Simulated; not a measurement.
# Worked example: the barrier

An elementary step of CH9BN2, singlet (CH₆BN ([BH2][NH][CH3]) + NH₃ → BNH₄ ([BH2][NH2]) + CH₅N ([CH3][NH2]) (still joined by a long B–N bond); bonds formed: N2–H6; dative contacts that become bonds: B1–N7; bonds broken: H6–N7; bonds weakened to dative contacts: B1–N2). “Start” is the structure reached by relaxing down from the saddle towards the reactants; PBE0-D4/def2-TZVP structures. The saddle:

```tsv
atom	x (Å)	y (Å)	z (Å)
B1	-0.1705	0.8133	0.6751
N2	0.5917	-0.4654	0.1069
C3	-0.1262	-1.7206	-0.0264
H4	0.4654	1.3727	1.5373
H5	-1.3175	0.5601	0.9603
H6	0.5118	0.4480	-0.8549
N7	-0.0617	1.5837	-0.7280
H8	1.5053	-0.6109	0.5158
H9	-0.3928	-2.1487	0.9454
H10	-1.0562	-1.5460	-0.5710
H11	0.4603	-2.4574	-0.5823
H12	0.5135	2.4139	-0.7515
H13	-0.9230	1.7571	-1.2270
```

Computed with an electronic-structure code (basis: def2-TZVPP and def2-QZVPP); correlated methods freeze the cores.

Energies in eV:

| quantity | saddle | start |
| --- | --- | --- |
| Hartree–Fock, triple zeta (X = 3) | -4809.25988 | -4810.40180 |
| Hartree–Fock, quadruple zeta (X = 4) | -4809.49422 | -4810.64826 |
| MP2 correlation, X = 3 | -20.82478 | -20.36702 |
| MP2 correlation, X = 4 | -22.16731 | -21.70450 |
| CCSD(T) correlation, X = 3 | -22.73750 | -22.33788 |

Q: Work out the barrier at the basis limit: extrapolate Hartree–Fock as E(X) = E∞ + A exp(−7.88 √X) and the MP2 correlation as E(X) = E∞ + B X^−2.97 (the exponents that Neese and Valeev fitted for def2-TZVPP and QZVPP), then add CCSD(T) − MP2 in triple zeta.

A: Each step is linear, so take the differences first (saddle − start): Hartree–Fock 1.14192 (X = 3) and 1.15404 (X = 4); MP2 correlation -0.45776 and -0.46281; CCSD(T) correlation -0.39962.
Two points give E∞ = E(4) + w [E(4) − E(3)], with w = 1/(exp(7.88 (2 − √3)) − 1) = 0.1377 for Hartree–Fock and w = 1/((4/3)^2.97 − 1) = 0.7407 for the correlation.
Hartree–Fock: 1.15404 + 0.1377 × 0.01212 = 1.1557 eV.
MP2 correlation: -0.46281 + 0.7407 × (-0.00505) = -0.4666 eV.
CCSD(T) − MP2: -0.39962 − (-0.45776) = 0.0581 eV.
Sum: 1.1557 + (-0.4666) + 0.0581 = 0.7472 eV, or 17.23 kcal/mol. Plain CCSD(T) in triple zeta gives 0.7423 eV, so the larger basis shifts the result by 0.0049 eV.

The T1 diagnostic stays at or below 0.010.

Labels in which every atom is bracketed show which atoms are joined, not bond orders.

For scale, one of the runs: CCSD(T)/def2-TZVPP, 250 basis functions (an equivalent command: `dft run in.yaml --threads 4`). The run took 120 s on 4 CPU threads (shared host), with 5.6 GiB of host memory at its peak.
